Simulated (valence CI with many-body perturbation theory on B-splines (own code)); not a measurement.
# E1 transitions of Rf⁹⁷⁺

Level of theory: valence CI with perturbative core correlation (CI+MBPT): five valence electrons over a frozen Dirac-Fock core [He], radial functions for each j: 9 s, 9 p, 8 d, 6 f, 3 g, 1 h, with the one-electron correlation potential Σ1 (screened to all orders), the two-electron term Σ2, the three-electron term Σ3, Breit, model QED; selected single and double excitations, second order for the rest (own B-spline code, finite nucleus).

No measured spectrum was set against this ion. As an estimate, large intervals hold to a few tenths of a per cent, small ones and those within an open d or f shell to about a per cent. Among the levels kept, up to 1500 cm⁻¹ of a level comes from second order outside the variational space, and about a tenth of that is noise between levels of different J, which matters for small intervals.

Lines 101 to 150 of 263 in falling wavelength, among levels below 27721 eV, chosen from the strongest by gf and those to the six lowest levels. Wavelengths and rates use the calculated energies. Electric multipoles are in the length gauge, E1 and E2 with the static RPA response of the core. Weak lines are less certain than strong ones. Lines between different terms over intervals too small for the method are left out, as are lines whose strength nearly cancels. The highest levels of a list are the least certain.

Levels are named by their leading jj configuration (3d3/2^4 stands for four electrons in 3d with j = 3/2), which in mixed levels can hold well under half, so a name can repeat and another be missing. Letters in brackets count levels of one name in rising energy.

| λ vac (nm) | Upper | Lower | A (s⁻¹) | S (a.u.) |
| --- | --- | --- | --- | --- |
| 0.1526 | (2p1/2^2 2p3/2^3) J=3/2 | (2s 2p1/2^2 2p3/2^2) J=1/2 | 1.80e+14 | 1.26e-03 |
| 0.1524 | (2s 2p1/2^2 2p3/2 3p3/2) J=5/2 [b] | (2s^2 2p1/2^2 3p3/2) J=3/2 | 4.59e+14 | 4.82e-03 |
| 0.1524 | (2p1/2 2p3/2^4) J=1/2 | (2s 2p1/2 2p3/2^3) J=1/2 | 4.90e+14 | 1.71e-03 |
| 0.1524 | (2p1/2 2p3/2^4) J=1/2 | (2s 2p1/2 2p3/2^3) J=3/2 [b] | 9.96e+14 | 3.48e-03 |
| 0.1522 | (2s 2p1/2^2 2p3/2 3d3/2) J=3/2 [b] | (2s^2 2p1/2^2 3d3/2) J=3/2 | 5.00e+14 | 3.48e-03 |
| 0.1522 | (2s 2p1/2^2 2p3/2 3p1/2) J=3/2 [b] | (2s^2 2p1/2^2 3p1/2) J=1/2 | 5.07e+14 | 3.53e-03 |
| 0.1522 | (2s 2p1/2^2 2p3/2 3p1/2) J=1/2 | (2s^2 2p1/2^2 3p1/2) J=1/2 | 4.61e+14 | 1.61e-03 |
| 0.1522 | (2s 2p1/2^2 2p3/2 3s) J=1/2 | (2s^2 2p1/2^2 3s) J=1/2 | 5.86e+14 | 2.04e-03 |
| 0.1522 | (2s 2p1/2^2 2p3/2 3d3/2) J=5/2 [b] | (2s^2 2p1/2^2 3d3/2) J=3/2 | 5.25e+14 | 5.48e-03 |
| 0.1521 | (2s 2p3/2^4) J=1/2 | (2s^2 2p3/2^3) J=3/2 | 7.57e+14 | 2.63e-03 |
| 0.1519 | (2s 2p1/2^2 2p3/2 3p3/2) J=3/2 [b] | (2s^2 2p1/2^2 3p3/2) J=3/2 | 4.79e+14 | 3.31e-03 |
| 0.1518 | (2s 2p1/2^2 2p3/2 3d3/2) J=1/2 [b] | (2s^2 2p1/2^2 3d3/2) J=3/2 | 5.01e+14 | 1.73e-03 |
| 0.1518 | (2s 2p1/2^2 2p3/2 3s) J=3/2 [b] | (2s^2 2p1/2^2 3s) J=1/2 | 4.66e+14 | 3.22e-03 |
| 0.1517 | (2s 2p1/2^2 2p3/2 3p3/2) J=1/2 [b] | (2s^2 2p1/2^2 3p3/2) J=3/2 | 4.16e+14 | 1.43e-03 |
| 0.1515 | (2s 2p1/2^2 2p3/2^2) J=1/2 | (2s^2 2p1/2^2 2p3/2) J=3/2 | 3.90e+14 | 1.34e-03 |
| 0.1515 | (2s 2p1/2^2 2p3/2^2) J=3/2 | (2s^2 2p1/2^2 2p3/2) J=3/2 | 7.59e+14 | 5.21e-03 |
| 0.1508 | (2s 2p1/2 2p3/2^3) J=3/2 [b] | (2s^2 2p1/2 2p3/2^2) J=5/2 | 6.17e+14 | 4.18e-03 |
| 0.1505 | (2s 2p1/2 2p3/2^3) J=3/2 [b] | (2s^2 2p1/2 2p3/2^2) J=3/2 | 3.48e+13 | 2.34e-04 |
| 0.1505 | (2s 2p1/2 2p3/2^3) J=1/2 | (2s^2 2p1/2 2p3/2^2) J=3/2 | 6.49e+14 | 2.18e-03 |
| 0.1500 | (2s^2 2p1/2^2 4p1/2) J=1/2 | (2s^2 2p1/2^2 3s) J=1/2 | 3.42e+14 | 1.14e-03 |
| 0.1494 | (2p1/2^2 2p3/2^3) J=3/2 | (2s 2p1/2^2 2p3/2^2) J=5/2 | 1.97e+14 | 1.30e-03 |
| 0.1403 | (2s^2 2p1/2^2 3p1/2) J=1/2 | (2s 2p1/2^2 2p3/2^2) J=1/2 | 2.67e+10 | 7.27e-08 |
| 0.1372 | (2s^2 2p1/2^2 4d3/2) J=3/2 | (2s^2 2p1/2^2 3p1/2) J=1/2 | 4.01e+14 | 2.04e-03 |
| 0.1352 | (2s^2 2p1/2^2 4p3/2) J=3/2 | (2s^2 2p1/2^2 3s) J=1/2 | 1.03e+14 | 5.04e-04 |
| 0.1105 | (2s^2 2p1/2^2 3p3/2) J=3/2 | (2s 2p1/2^2 2p3/2^2) J=5/2 | 1.00e+11 | 2.67e-07 |
| 0.08017 | (2s 2p1/2 2p3/2^3) J=3/2 [a] | (2s^2 2p1/2^2 2p3/2) J=3/2 | 1.15e+11 | 1.17e-07 |
| 0.07929 | (2s 2p1/2 2p3/2^3) J=3/2 [b] | (2s^2 2p1/2^2 2p3/2) J=3/2 | 2.98e+11 | 2.93e-07 |
| 0.07929 | (2s 2p1/2 2p3/2^3) J=1/2 | (2s^2 2p1/2^2 2p3/2) J=3/2 | 5.21e+11 | 2.56e-07 |
| 0.07893 | (2s 2p3/2^4) J=1/2 | (2s^2 2p1/2 2p3/2^2) J=3/2 | 6.93e+11 | 3.36e-07 |
| 0.07615 | (2s^2 2p1/2 2p3/2 3p1/2) J=3/2 [a] | (2s 2p1/2^2 2p3/2^2) J=1/2 | 2.03e+11 | 1.77e-07 |
| 0.07568 | (2s^2 2p1/2 2p3/2 3p1/2) J=3/2 [b] | (2s 2p1/2^2 2p3/2^2) J=1/2 | 3.07e+12 | 2.63e-06 |
| 0.07533 | (2s^2 2p1/2 2p3/2 3p1/2) J=3/2 [a] | (2s 2p1/2^2 2p3/2^2) J=5/2 | 2.12e+11 | 1.79e-07 |
| 0.07529 | (2s^2 2p1/2 2p3/2 3p1/2) J=5/2 | (2s 2p1/2^2 2p3/2^2) J=5/2 | 6.26e+11 | 7.92e-07 |
| 0.07486 | (2s^2 2p1/2 2p3/2 3p1/2) J=3/2 [b] | (2s 2p1/2^2 2p3/2^2) J=5/2 | 3.99e+12 | 3.31e-06 |
| 0.07427 | (2s 2p1/2^2 2p3/2 3s) J=3/2 [a] | (2s 2p1/2^2 2p3/2^2) J=1/2 | 4.74e+14 | 3.83e-04 |
| 0.07394 | (2s^2 2p1/2 2p3/2 3s) J=3/2 [a] | (2s^2 2p1/2 2p3/2^2) J=1/2 | 2.31e+12 | 1.85e-06 |
| 0.07387 | (2s^2 2p1/2 2p3/2 3s) J=1/2 | (2s^2 2p1/2 2p3/2^2) J=1/2 | 4.84e+14 | 1.93e-04 |
| 0.07382 | (2s^2 2p1/2 2p3/2 3s) J=3/2 [b] | (2s^2 2p1/2 2p3/2^2) J=1/2 | 4.81e+14 | 3.82e-04 |
| 0.07380 | (2s 2p1/2^2 2p3/2 3s) J=1/2 | (2s 2p1/2^2 2p3/2^2) J=3/2 | 1.19e+15 | 4.71e-04 |
| 0.07379 | (2s 2p1/2^2 2p3/2 3s) J=1/2 | (2s 2p1/2^2 2p3/2^2) J=1/2 | 4.90e+14 | 1.94e-04 |
| 0.07370 | (2s 2p1/2^2 2p3/2 3s) J=5/2 | (2s 2p1/2^2 2p3/2^2) J=5/2 | 6.79e+14 | 8.06e-04 |
| 0.07370 | (2s 2p1/2^2 2p3/2 3s) J=3/2 [b] | (2s 2p1/2^2 2p3/2^2) J=3/2 | 6.38e+14 | 5.05e-04 |
| 0.07369 | (2s 2p1/2^2 2p3/2 3s) J=3/2 [b] | (2s 2p1/2^2 2p3/2^2) J=1/2 | 5.68e+10 | 4.48e-08 |
| 0.07364 | (2s^2 2p1/2^2 3s) J=1/2 | (2s^2 2p1/2^2 2p3/2) J=3/2 | 1.44e+15 | 5.66e-04 |
| 0.07351 | (2s^2 2p1/2 2p3/2 3s) J=3/2 [a] | (2s^2 2p1/2 2p3/2^2) J=5/2 | 1.17e+14 | 9.18e-05 |
| 0.07348 | (2s 2p1/2^2 2p3/2 3s) J=3/2 [a] | (2s 2p1/2^2 2p3/2^2) J=5/2 | 1.09e+15 | 8.50e-04 |
| 0.07345 | (2s^2 2p1/2 2p3/2 3s) J=5/2 | (2s^2 2p1/2 2p3/2^2) J=5/2 | 6.78e+14 | 7.95e-04 |
| 0.07344 | (2s^2 2p1/2 2p3/2 3s) J=3/2 [a] | (2s^2 2p1/2 2p3/2^2) J=3/2 | 6.15e+14 | 4.81e-04 |
| 0.07339 | (2s^2 2p1/2 2p3/2 3s) J=3/2 [b] | (2s^2 2p1/2 2p3/2^2) J=5/2 | 1.04e+15 | 8.14e-04 |
| 0.07338 | (2s^2 2p1/2 2p3/2 3s) J=5/2 | (2s^2 2p1/2 2p3/2^2) J=3/2 | 4.81e+13 | 5.63e-05 |

Timing: the calculation behind this needed 2.9 min (wall time) on one thread of Arm Neoverse V1. The host was shared with other jobs, which can slow a run.
